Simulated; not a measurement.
All-electron atom: Cf3+ in [Hg] 5f9 6p5.75 6f0.25 (fractional occupations, a model configuration). All-electron calculation, non-relativistic Kohn-Sham, PBEsol, spin-polarised, spherical densities, point nucleus; open shells are filled with parallel spins first (spin-orbit coupling, left out, can overturn this in heavy ions); relativity is left out, which matters for an element this heavy. Program: a radial shooting solver on a logarithmic mesh with Libxc functionals.

X-ray form factor f0, the Fourier transform of the density (f0(0) = 95):

| sin(theta)/lambda (1/angstrom) | f0 (electrons) |
|---|---|
| 0.05 | 93.994 |
| 0.1 | 91.287 |
| 0.15 | 87.424 |
| 0.2 | 82.895 |
| 0.25 | 78.148 |
| 0.3 | 73.524 |
| 0.4 | 65.282 |
| 0.5 | 58.476 |
| 0.6 | 52.781 |
| 0.8 | 43.799 |
| 1 | 37.258 |
| 1.25 | 31.126 |
| 1.5 | 26.071 |
| 2 | 18.410 |

Cost: the run behind this needed 0.23 s of wall time on one thread (processor not recorded).
